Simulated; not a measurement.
`F[SiH2]C(F)[SiH3]` → `[CH]F` + `F[SiH2][SiH3]`  (formal loss of a carbene)

Calculated with an electronic-structure code (gas phase, PBE0-D4/def2-TZVP geometries, no zero-point term in ΔE). CCSD(T)/CBS adds triple-zeta CCSD(T) − MP2 to the extrapolated MP2 energy (def2 sets, frozen cores). This one scheme is used for every species. DFT in def2-TZVPP. B3LYP here is the variant with VWN-RPA as its local correlation; programs differ in this. One conformer a species, not always the lowest.

`F[SiH2]C(F)[SiH3]`:

Z-matrix (Å, degrees):
```
Si
C 1 1.885
F 1 1.601 2 107.6
H 1 1.481 2 110.5 3 -118.3
H 1 1.482 2 110.5 3 118.5
Si 2 1.896 1 116.0 3 62.5
F 2 1.411 1 105.9 3 -176.2
H 2 1.098 1 109.2 3 -60.6
H 6 1.485 2 109.5 1 56.2
H 6 1.486 2 107.8 1 -63.3
H 6 1.484 2 109.7 1 176.7
```

`[CH]F`:

Z-matrix (Å, degrees):
```
C
F 1 1.301
H 1 1.126 2 102.3
```

`F[SiH2][SiH3]`:

Z-matrix (Å, degrees):
```
Si
Si 1 2.343
F 1 1.607 2 109.8
H 1 1.486 2 111.3 3 -119.2
H 1 1.486 2 111.3 3 119.2
H 2 1.489 1 108.2 3 179.8
H 2 1.487 1 110.7 3 60.5
H 2 1.487 1 110.7 3 -60.8
```

Task: Is it downhill or uphill in electronic energy at CCSD(T)/CBS, and by how much? (Best estimate.)

Result: The calculation gave: Uphill: ΔE = +89.6 kcal/mol.

Task: What do these levels give: ωB97X-V, B3LYP, HF/def2-TZVPP, CCSD/def2-TZVPP, HF/def2-QZVPP, HF/CBS(def2)? (An estimate is asked.)

Result: The calculation gave: ωB97X-V 90.4, B3LYP 86.2, HF/def2-TZVPP 77.9, CCSD/def2-TZVPP 86.9, HF/def2-QZVPP 77.9, HF/CBS(def2) 77.9 kcal/mol.

Largest T1 diagnostic among the species: 0.018.

In def2-TZVPP, CCSD(T) changes the Hartree–Fock value by +9.7 kcal/mol (the triples alone add +0.7 kcal/mol) and MP2 changes it by +17.5 kcal/mol. The D4 term adds +3.2 kcal/mol with B3LYP and +1.7 kcal/mol with PBE0; it sums over pairs of atoms, weighted by their polarisabilities, and B3LYP, whose exchange is more repulsive, gets the larger term. From PBE to PBE0 (25 % exact exchange), in def2-TZVPP and without D4, ΔE moves by +2.2 kcal/mol.

Wall-clock times of runs on species here (3 to 11 atoms): PBE0-D4/def2-TZVPP single point (3 runs), 0.71 to 3.3 s each on 2 to 4 threads; wB97X-V/def2-TZVPP single point (3 runs), 1.5 to 8.5 s each on 2 to 4 threads; PBE0-D4/def2-TZVP relaxation (3 runs), 6 to 26 s each on 2 to 4 threads; CCSD(T)/def2-TZVPP single point (3 runs), 1.8 s to 3.3 min each on 2 to 4 threads; MP2/def2-QZVPP single point (2 runs), 8.5 to 34 s each on 2 to 4 threads; PBE0-D4/def2-TZVP vibrational analysis (2 runs), 5.5 to 40 s each on 2 threads. The processor was Arm Neoverse V1 (where recorded). Some hosts were shared, and the program was a development build.
